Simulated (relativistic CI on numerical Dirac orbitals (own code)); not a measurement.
Slater and spin-orbit integrals, Es⁴²⁺

These numbers are calculated, not measured: Dirac-Coulomb-Breit CI, KLI orbitals optimised for each configuration, model QED (radiative potential, 1s self-energy scaled to tabulated hydrogen-like ionisation energies), unscaled Slater integrals (own radial code, finite nucleus).

Slater integrals F^k, G^k are unscaled and averaged over j, outside the closed core [Ar] 3d10; ζ comes from projecting the Hamiltonian with its Breit term on Σ l·s of the shell.

- 4s2 4p6 4d10 4f11: F^2(4f,4f) = 365270, F^4(4f,4f) = 238480, F^6(4f,4f) = 174520, ζ(4f) = 43850 cm⁻¹; <r>(4f) = 0.2882, <r^2>(4f) = 0.09496 (bohr units).
- 4s2 4p6 4d9 4f12: ζ(4d) = 220450, F^2(4f,4f) = 364770, F^4(4f,4f) = 238130, F^6(4f,4f) = 174260, F^2(4d,4f) = 328310, F^4(4d,4f) = 213180, G^1(4d,4f) = 340590, G^3(4d,4f) = 233140, G^5(4d,4f) = 170740, ζ(4f) = 43576 cm⁻¹; <r>(4d) = 0.3055, <r^2>(4d) = 0.107, <r>(4f) = 0.2885, <r^2>(4f) = 0.09518 (bohr units).
- 4s2 4p6 4d10 4f10 5s: F^2(4f,4f) = 367710, F^4(4f,4f) = 240180, F^6(4f,4f) = 175800, ζ(4f) = 44510, G^3(4f,5s) = 51032 cm⁻¹; <r>(4f) = 0.2866, <r^2>(4f) = 0.09386, <r>(5s) = 0.5104, <r^2>(5s) = 0.2909 (bohr units).

Averages of the first 10 configurations, taken without configuration mixing, which lowers the lowest level and can move excited configurations by several eV; other configurations of the list can lie among them:

| Configuration | Parity | States | Average energy above the lowest level (eV) |
| --- | --- | --- | --- |
| 4s2 4p6 4d10 4f11 | odd | 364 | 34.5 |
| 4s2 4p6 4d9 4f12 | even | 910 | 461.3 |
| 4s2 4p6 4d10 4f10 5s | even | 2002 | 354.5 |
| 4s2 4p6 4d8 4f13 | odd | 630 | 891.5 |
| 4s2 4p6 4d10 4f9 5s2 | odd | 2002 | 689.8 |
| 4s2 4p6 4d10 4f10 5p | odd | 6006 | 529.3 |
| 4s2 4p5 4d10 4f12 | odd | 546 | 929.7 |
| 4s2 4p6 4d10 4f10 5d | even | 10010 | 720.3 |
| 4s2 4p4 4d10 4f13 | odd | 210 | 1825.9 |
| 4s 4p6 4d10 4f12 | even | 182 | 1372.2 |

Time and hardware: the run behind this took 3 s (wall time) on one thread (processor not recorded).
